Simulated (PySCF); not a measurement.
## Gas-phase XPS of Cu(AsH3)(SMe), computed

Species: Cu(AsH3)(SMe), CH₆AsCuS (singlet state).
Geometry (PBE0-D3(BJ)/def2-SVP, Å), atoms numbered from 1 in this order:
```
atom  x, y, z in Å
Cu1    0.299   -0.735    0.123
As2    0.333   -0.807    2.416
H3     1.060    0.261    3.202
H4     0.934   -1.998    3.124
H5    -0.960   -0.758    3.200
S6     0.308   -0.742   -2.027
C7    -0.357    0.914   -2.425
H8    -1.380    1.057   -2.046
H9    -0.391    1.006   -3.521
H10    0.279    1.725   -2.040
```

Theory: delta-SCF UKS SCAN, pcX-2 on the ionised atom (unc-x2c-TZVPall on a metal), pcseg-1 elsewhere, spin-free X2C in PySCF. Each binding energy is the total energy of the core-ionised species, with the hole localised on one atom, minus that of the ground state; both are solved self-consistently, so orbital relaxation is included.

**Question.** Give the core binding energies atom by atom.

**Answer.** 
```json
{"atom(s)": "Cu1", "environment": "copper bonded to As and S", "level": "Cu 2p3/2", "binding energy (eV)": "937.97", "2p1/2 (eV)": "958.62", "count": "1"}
{"atom(s)": "S6", "environment": "sulfur bonded to C and Cu", "level": "S 1s", "binding energy (eV)": "2474.81", "2p1/2 (eV)": "–", "count": "1"}
{"atom(s)": "C7", "environment": "carbon bonded to S and 3 H", "level": "C 1s", "binding energy (eV)": "290.23", "2p1/2 (eV)": "–", "count": "1"}
```

**Question.** Which effective nuclear charge Zeff reproduces each element's mean 1s value in the hydrogen-like formula E = 13.606 eV × Zeff²?

**Answer.** C (Z = 6): mean 290.2 eV, Zeff = 4.62, Z − Zeff = 1.38; S (Z = 16): mean 2474.8 eV, Zeff = 13.49, Z − Zeff = 2.51. Means run over the listed sites, weighted by atom count.

**Question.** What is the longest wavelength that can ionise Cu 2p3/2 of Cu1 vertically?

**Answer.** λ = hc/E = 12398.42 eV Å / 937.97 eV = 13.218 Å.

Not every level is listed. Spin–orbit and ligand-field terms were added within each 2p shell after the spin-free SCF. 2p1/2 minus 2p3/2 (ligand field included): Cu 20.66 eV. Satellites of the metal's 2p lines aren't described. No level of arsenic is listed. Isolated species at its PBE0-D3(BJ)/def2-SVP geometry, gas phase. Metal 2p energies of this one-determinant scheme are less reliable than its 1s energies.

On Arm Neoverse V1, one thread, on a shared host, this took 29 s of wall time and 0.54 GiB of memory at its peak.
